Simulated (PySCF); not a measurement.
Geometries of 2 isomers of CH3F3SeSi, from PBE0-D3(BJ)/def2-SVP geometry optimisation, gas phase in PySCF. One conformer each, no zero-point energy, no frequencies.

Question: Which isomer lies lower at this level?
A.
```xyz
9
angstrom
F     -1.486    0.414    1.356
C     -1.170    0.085    0.100
F     -2.081   -0.805   -0.323
F     -1.311    1.188   -0.652
Si     0.614   -0.650   -0.049
Se     2.158    0.862    0.629
H      0.704   -1.814    0.873
H      0.779   -1.056   -1.472
H      1.852    1.761   -0.497
```
B.
```xyz
9
angstrom
F     -1.035    1.354    0.706
C     -1.493    0.472   -0.176
F     -2.696    0.863   -0.570
F     -1.617   -0.692    0.455
Se    -0.335    0.342   -1.758
Si     1.512   -0.465   -0.657
H      1.996    0.513    0.357
H      1.215   -1.774   -0.010
H      2.510   -0.630   -1.751
```

Answer: A. That is `FC(F)(F)[SiH2][SeH]`, 7.6 kcal/mol below the other.

```
             SMILES                  atoms numbered as above       E (Eh)  relative (kcal/mol)  relative (kJ/mol)  dipole (D)
FC(F)(F)[SiH2][SeH]  [F:1][C:2]([F:3])([F:4])[SiH2:5][SeH:6]  -3029.14007                  0.0                0.0        1.61
 FC(F)(F)[Se][SiH3]   [F:1][C:2]([F:3])([F:4])[Se:5][SiH3:6]  -3029.12798                  7.6               31.7        1.65
```

As drawn, the lower has an Si–C bond, which the higher lacks.

Run times: of two timed runs behind this (PBE0-D3(BJ)/def2-SVP geometry optimisation; inputs of 9 atoms), the shorter needed 32 s of wall time and the longer 95 s, on one thread of Arm Neoverse V1. The hosts were shared, so the times are rough.
